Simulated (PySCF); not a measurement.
A species of formula C10H14 has this rotational fingerprint, computed with PySCF, PBE0-D3(BJ)/def2-SVP geometry optimisation, gas phase:

| Property | Result |
| --- | --- |
| Rotational constants | A = 1567, B = 1363, C = 1015 MHz |
| Dipole components | \|μa\| = 0.94 D, \|μb\| = 0.38 D, \|μc\| = 0.33 D |
| Inertial defect | -195.30 u·Å² |
| κ | 0.26 |

Question: Which candidate fits, each taken in the one conformer that was computed?
A. `c1(C(C)(C)C)ccccc1` (tert-butylbenzene)
B. `[CH:1]#[C:2]/[C:3]1=[CH:4]\[CH2:5][CH2:6][CH2:7][CH2:8][CH2:9][CH2:10]1` with C3–C4–C5–C6 -88°, C4–C5–C6–C7 48°, C5–C6–C7–C8 -80°, C6–C7–C8–C9 113°
C. `[CH3:1]/[CH:2]=[CH:3]/[CH:4]=[CH:5]\[C:6]#[C:7][CH:8]([CH3:9])[CH3:10]` with C2–C3–C4–C5 180°
D. `[CH3:1][c:2]1[cH:3][cH:4][cH:5][cH:6][c:7]1[CH:8]([CH3:9])[CH3:10]` with C6–C7–C8–C9 -63° (o-cymene)

Answer: B. It is C#C/C1=C\CCCCCC1, an asymmetric top, point group C1. The candidates at the same level (rigid rotor, commonest isotopes):

```csv
SMILES,A (MHz),B (MHz),C (MHz),μa (D),μb (D),μc (D),Δ (u·Å²),point group,rotor
C#C/C1=C\CCCCCC1,1567,1363,1015,0.94,0.38,0.33,-195.30,C1,asymmetric top
Cc1ccccc1C(C)C,1982,1079,827.3,0.49,0.44,0.00,-112.47,–,asymmetric top
CC(C)(C)c1ccccc1,2562,951.9,818.8,0.40,0.02,0.00,-110.98,Cs,asymmetric top
C/C=C/C=C\C#CC(C)C,2136,513.6,426.6,0.19,0.88,0.04,-36.00,C1,asymmetric top
```

`Cc1ccccc1C(C)C` has A 26 % too high; `CC(C)(C)c1ccccc1` has A 64 % too high; `C/C=C/C=C\C#CC(C)C` has B 62 % too low. No structure here is proved a minimum.

Time and hardware: 4 timed runs behind this (PBE0-D3(BJ)/def2-SVP geometry optimisation; inputs of 24 atoms) needed 1.7 to 3.7 min of wall time each, on one thread of various AMD EPYC and Arm Neoverse processors (where recorded). Some hosts were shared, so the times are rough.
